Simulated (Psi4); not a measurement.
Someone meant to run PBE/3-21G (Psi4) on F6Ti, charge -2, singlet, at a GFN2-xTB geometry (such geometries of metal compounds can be far from the true shape) (a gas-phase anion, which may not be bound at this level).

Input for Psi4:
```
memory 2 GB

molecule mol {
-2 1
Ti   -0.000000    0.000000    0.000000
F     1.103508   -0.457569   -1.419185
F    -1.103508    0.457569    1.419185
F    -1.179883    0.811629   -1.179118
F    -0.911774   -1.604081   -0.191781
F     0.911774    1.604081    0.191781
F     1.179883   -0.811629    1.179118
}

set {
  basis 3-21g
  reference rks
  maxiter 3
}

energy('pbe')
print_variables()
```

It wrote (shortened):

```
     Ag        44      44
     Au        39      39
   -------------------------
    Total      83      83
   -------------------------

  ==> Iterations <==

                           Total Energy        Delta E     RMS |[F,P]|

   @DF-RKS iter SAD: -1438.72661741572006   -1.43873e+03   0.00000e+00
   @DF-RKS iter   1: -1440.26185106870321   -1.53523e+00   2.14100e-02 ADIIS/DIIS
   @DF-RKS iter   2: -1423.84773704152303    1.64141e+01   1.10658e-01 ADIIS
   @DF-RKS iter   3: -1439.01656535252937   -1.51688e+01   3.99183e-02 ADIIS/DIIS

PsiException: Could not converge SCF iterations in 3 iterations.

  Failed to converge.

Traceback (most recent call last):
  File "psi4", line 375, in <module>
  File "<string>", line 29, in <module>
  File "site-packages/psi4/driver/driver.py", line 533, in energy
  File "site-packages/psi4/driver/procrouting/proc.py", line 2760, in run_scf
  File "site-packages/psi4/driver/procrouting/proc.py", line 2047, in scf_helper
  File "site-packages/psi4/driver/procrouting/scf_proc/scf_iterator.py", line 93, in scf_compute_energy
  File "site-packages/psi4/driver/procrouting/scf_proc/scf_iterator.py", line 86, in scf_compute_energy
  File "site-packages/psi4/driver/procrouting/scf_proc/scf_iterator.py", line 609, in scf_iterate

psi4.driver.p4util.exceptions.SCFConvergenceError: Could not converge SCF iterations in 3 iterations.

Printing out the relevant lines from the Psithon --> Python processed input file:
    ""","mol")
    core.IO.set_default_namespace("mol")
    core.set_global_option("BASIS", "3-21g")
    core.set_global_option("REFERENCE", "rks")
    core.set_global_option("MAXITER", 3)
--> energy('pbe')
    print_variables()

!-----------------------------------------------------!
!                                                     !
!  Could not converge SCF iterations in 3 iterations. !
!                                                     !
!-----------------------------------------------------!
```

### Question
Diagnose this run.

### Answer
maxiter is too small. The run doesn't converge: `Could not converge SCF iterations in 3 iterations.`. Mend: leave the default.
```diff
   reference rks
-  maxiter 3
 }
```
The mended run converges to -1440.74493 Eh.
